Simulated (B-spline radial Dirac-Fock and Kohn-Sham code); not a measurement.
## Radiative decay of the 3d5/2 hole in Fl

System: atomic flerovium in the configuration [Rn] 5f14 6d10 7s2 7p2 (predicted ground configuration).

Level of theory: one-electron (LDA, Dirac) transition rates at Dirac-Fock energies; a radial B-spline solver.

| line | multipole | energy (eV) | rate (s⁻¹) | share (%) |
| --- | --- | --- | --- | --- |
| Mζ1 | E1 | 4316.4 | 2.32e+13 | 2.36 |
| M5-N5 | E2 | 4849.3 | 2.47e+11 | 0.0251 |
| Mα2 | E1 | 5375.4 | 3.94e+13 | 4.00 |
| Mα1 | E1 | 5413.7 | 7.73e+14 | 78.5 |
| M5-O3 | E1 | 5976.2 | 6.26e+12 | 0.637 |
| M5-O6 | E1 | 6393.5 | 6.75e+12 | 0.686 |
| M5-O7 | E1 | 6400.8 | 1.34e+14 | 13.6 |
| M5-P3 | E1 | 6425.3 | 1.29e+12 | 0.131 |

The listed lines hold 100.0 % of the radiative rate. The radiative width is 0.648 eV in the length form and 0.650 eV in the velocity form; the two differ because the transition energies are not eigenvalue differences of the potential that gave the orbitals.

Values without a named source are computed, but for edge energies of neutral atoms, which are taken from tables.
